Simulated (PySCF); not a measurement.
Field gradients from PBE0/pcSseg-1 densities (PySCF, non-relativistic) at PBE0-D3(BJ)/def2-SVP geometries, isolated species, one conformer each; χzz is the principal value of largest magnitude, with Q(11B) = 0.04059 b. The basis is small and wasn't made for field gradients, so the couplings can be 20 % off.

Task: These 11B couplings (χzz in MHz, η) are listed in rising order: (1.679, 0.09); (5.573, 0.06); (5.852, 0.07). Assign them to: the three-coordinate boron of `C=CCB(C)CCC`; the three-coordinate boron of `BC1CCCCCC1`; the boron bonded to 3 F and S of `CS(C)->B(F)(F)F`.

Result: 1.679 MHz, η 0.09: the boron bonded to 3 F and S of `CS(C)->B(F)(F)F`; 5.573 MHz, η 0.06: the three-coordinate boron of `C=CCB(C)CCC`; 5.852 MHz, η 0.07: the three-coordinate boron of `BC1CCCCCC1`.

All sites together:

```tsv
nucleus	site	Vzz (au)	η	χzz (MHz)
11B	the three-coordinate boron of C=CCB(C)CCC	0.584	0.06	5.573
11B	the three-coordinate boron of BC1CCCCCC1	0.614	0.07	5.852
11B	the boron bonded to 3 F and S of CS(C)->B(F)(F)F	0.176	0.09	1.679
```

Run times: 3 timed runs behind this (PBE0/pcSseg-1 NMR shielding; inputs of 13 to 23 atoms) needed 23 to 73 s of wall time each, on one thread of various Arm Neoverse and Intel Xeon processors. The hosts were shared with other jobs, which can slow a run.
